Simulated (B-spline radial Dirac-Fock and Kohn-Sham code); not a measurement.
Scattering functions of Ra³³⁺

System: Ra³³⁺, configuration [Kr] 4d10 4f9.

Calculated with a radial B-spline solver, using Dirac-Fock orbitals of the configuration average with a finite nucleus. f₀ is the Fourier transform of the spherical electron density, S the Waller-Hartree incoherent function, and s = sin θ/λ. The electron scattering factor follows from the Mott-Bethe formula f_e = 0.023934 Å⁻¹·(Z − f₀)/s².

```
s (Å⁻¹)      f₀       S  f_e (Å)
      0  55.000   0.000        –
   0.05  54.919   0.058  316.700
    0.1  54.679   0.233   79.751
   0.15  54.282   0.519   35.867
    0.2  53.732   0.914   20.504
   0.25  53.039   1.408   13.388
    0.3  52.209   1.995    9.518
   0.35  51.253   2.664    7.180
    0.4  50.184   3.404    5.657
   0.45  49.013   4.206    4.608
    0.5  47.754   5.057    3.853
    0.6  45.028   6.866    2.857
    0.7  42.119   8.753    2.241
    0.8  39.136  10.652    1.827
    0.9  36.177  12.517    1.531
      1  33.324  14.316    1.309
    1.1  30.642  16.034    1.135
    1.2  28.177  17.666    0.994
    1.4  23.982  20.688    0.782
    1.6  20.772  23.431    0.629
    1.8  18.408  25.946    0.514
      2  16.678  28.257    0.427
    2.5  13.840  33.163    0.284
      3  11.680  36.888    0.203
    3.5   9.697  39.690    0.153
      4   8.013  41.868    0.120
      5   5.858  45.090    0.079
      6   4.837  47.367    0.055
```

f₀ starts at the number of electrons, 55, and has fallen to half at s ≈ 1.23 Å⁻¹. The sum of ⟨r²⟩ over the electrons is 4.376 bohr². For an ion f_e diverges as s goes to zero, because of the net charge.
